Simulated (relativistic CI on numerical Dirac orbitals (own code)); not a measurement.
## Rg LVIII: q coefficients and field-shift factors

These numbers are calculated, not measured: Dirac-Coulomb-Breit CI, orbitals from a KLI potential per configuration, derivatives by finite differences, unscaled Slater integrals, QED left out (own radial code, finite nucleus).

Configurations in the expansion (outside the closed core [Ar] 3d10 4p6 4d10): 4s2 4f8, 4s 4f9, 4f10. Levels of other configurations are missing.

With x = (α/α₀)² − 1 an excitation energy changes as ω = ω₀ + qx; K = 2q/ω₀ is the relative enhancement. Terms are leading LS components, so labels can repeat. The field-shift factor is F = δν/δ⟨r²⟩ for the transition from the lowest level.

Lowest level 4s2 4f8 5G_6.

```csv
Level,ω₀ (cm⁻¹),q (cm⁻¹),K,F (GHz/fm²)
4s2 4f8 3F_4,16619,-256.1,-0.0308,0.686
4s2 4f8 3P_2,77290,12330,0.319,8.33
4s2 4f8 3P_0,167195,51470,0.616,25.4
4s2 4f8 7F_5,262422,295900,2.26,105
4s2 4f8 7F_6,265165,282600,2.13,101
4s2 4f8 5D_3,281220,297200,2.11,106
4s2 4f8 5D_4,303798,282600,1.86,104
4s2 4f8 3M_10,305200,265700,1.74,101
4s2 4f8 3I_7,315538,275200,1.74,103
4s2 4f8 5D_1,318666,308300,1.93,112
4s2 4f8 3K_8,335664,274500,1.64,105
4s2 4f8 3G_5,342799,281800,1.64,107
4s2 4f8 3L_9,344900,270800,1.57,105
```

At this charge energies of transitions that change n are usually good to better than 1 %, and those within a shell (Δn = 0) to a few per cent.
